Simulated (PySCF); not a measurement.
# How the method moves the HOMO and LUMO of `CC#C[SiH2]P`

Compound: C3H7PSi.
Numbering: `[CH3:1][C:2]#[C:3][SiH2:4][PH2:5]` (hydrogens: H6, H7, H8 on C1; H9, H10 on Si4; H11, H12 on P5)

Structure used (PBE0-D3(BJ)/def2-SVP), in Å, numbered top down from 1:
```xyz
12
C3H7PSi angstrom
C      2.5087    0.3924   -0.2837
C      1.1478    0.0816    0.1101
C      0.0041   -0.1797    0.4442
Si    -1.7216   -0.5512    0.9037
P     -3.2296    0.2411   -0.5902
H      2.5242    1.0247   -1.1853
H      3.0366    0.9323    0.5180
H      3.0749   -0.5257   -0.5034
H     -1.9152   -2.0289    0.9954
H     -2.0381    0.0607    2.2284
H     -2.5043   -0.2605   -1.7136
H     -2.6126    1.5284   -0.6536
```

Basis pcSseg-2 throughout (PySCF), one geometry. Geometry: PBE0-D3(BJ)/def2-SVP, one conformer, isolated molecule.

How do the orbital energies, the gap and the dipole change with the method?

```json
{"method": "BLYP", "kind": "GGA", "HOMO (eV)": "-5.97", "LUMO (eV)": "-0.94", "gap (eV)": "5.03", "μ (D)": "2.33", "SCF cycles": "15"}
{"method": "B97-D", "kind": "GGA", "HOMO (eV)": "-6.09", "LUMO (eV)": "-0.98", "gap (eV)": "5.10", "μ (D)": "2.39", "SCF cycles": "15"}
{"method": "PBE", "kind": "GGA", "HOMO (eV)": "-6.14", "LUMO (eV)": "-1.10", "gap (eV)": "5.03", "μ (D)": "2.44", "SCF cycles": "15"}
{"method": "OPBE", "kind": "GGA", "HOMO (eV)": "-6.15", "LUMO (eV)": "-1.03", "gap (eV)": "5.12", "μ (D)": "2.53", "SCF cycles": "15"}
{"method": "KT2", "kind": "GGA", "HOMO (eV)": "-6.16", "LUMO (eV)": "-1.13", "gap (eV)": "5.03", "μ (D)": "2.37", "SCF cycles": "15"}
{"method": "KT3", "kind": "GGA", "HOMO (eV)": "-6.18", "LUMO (eV)": "-1.08", "gap (eV)": "5.09", "μ (D)": "2.33", "SCF cycles": "15"}
{"method": "BP86", "kind": "GGA", "HOMO (eV)": "-6.22", "LUMO (eV)": "-1.17", "gap (eV)": "5.05", "μ (D)": "2.43", "SCF cycles": "13"}
{"method": "LDA", "kind": "LDA", "HOMO (eV)": "-6.24", "LUMO (eV)": "-1.29", "gap (eV)": "4.95", "μ (D)": "2.51", "SCF cycles": "14"}
{"method": "B97-2", "kind": "global hybrid", "HOMO (eV)": "-6.99", "LUMO (eV)": "-0.26", "gap (eV)": "6.73", "μ (D)": "2.44", "SCF cycles": "13"}
{"method": "B3LYP", "kind": "global hybrid", "HOMO (eV)": "-7.00", "LUMO (eV)": "-0.42", "gap (eV)": "6.58", "μ (D)": "2.36", "SCF cycles": "13"}
{"method": "PBE0", "kind": "global hybrid", "HOMO (eV)": "-7.22", "LUMO (eV)": "-0.25", "gap (eV)": "6.98", "μ (D)": "2.47", "SCF cycles": "14"}
{"method": "mPW1PW91", "kind": "global hybrid", "HOMO (eV)": "-7.24", "LUMO (eV)": "-0.25", "gap (eV)": "6.99", "μ (D)": "2.46", "SCF cycles": "13"}
{"method": "BHandHLYP", "kind": "global hybrid", "HOMO (eV)": "-8.17", "LUMO (eV)": "0.70", "gap (eV)": "8.87", "μ (D)": "2.39", "SCF cycles": "12"}
{"method": "CAM-B3LYP", "kind": "range-separated hybrid", "HOMO (eV)": "-8.47", "LUMO (eV)": "0.79", "gap (eV)": "9.26", "μ (D)": "2.41", "SCF cycles": "12"}
{"method": "wB97X-D", "kind": "range-separated hybrid", "HOMO (eV)": "-9.01", "LUMO (eV)": "1.45", "gap (eV)": "10.46", "μ (D)": "2.51", "SCF cycles": "13"}
{"method": "HF", "kind": "Hartree–Fock", "HOMO (eV)": "-9.66", "LUMO (eV)": "2.46", "gap (eV)": "12.12", "μ (D)": "2.52", "SCF cycles": "10"}
{"method": "LC-wPBE", "kind": "range-separated hybrid", "HOMO (eV)": "-9.82", "LUMO (eV)": "1.85", "gap (eV)": "11.66", "μ (D)": "2.53", "SCF cycles": "13"}
```

The HOMO spans 3.85 eV, from BLYP down to LC-wPBE, and the gap runs from 4.95 eV (LDA) to 12.12 eV (HF). Over the methods BLYP (0 %), B97-D (0 %), PBE (0 %), OPBE (0 %), KT2 (0 %), KT3 (0 %), BP86 (0 %), LDA (0 %), B97-2 (21 %), B3LYP (20 %), PBE0 (25 %), mPW1PW91 (25 %), BHandHLYP (50 %), HF (100 %), a straight line through the gap against the share of exact exchange rises by 0.72 eV for each 10 % (correlation coefficient 0.999). The dipole ranges from 2.33 D (BLYP) to 2.53 D (LC-wPBE). This basis has no diffuse functions.

Timing: 17 timed runs behind this (inputs of 12 atoms) needed 43 to 96 s of wall time each (median 74 s), on one thread of Arm Neoverse N1. For example: HF/pcSseg-2 NMR shielding, 43 s; B97-2/pcSseg-2 NMR shielding, 63 s; PBE0/pcSseg-2 NMR shielding, 69 s; B97-D/pcSseg-2 NMR shielding, 76 s; OPBE/pcSseg-2 NMR shielding, 78 s; LC-wPBE/pcSseg-2 NMR shielding, 96 s. Each time covers all that its run computed. The hosts were shared with other jobs.
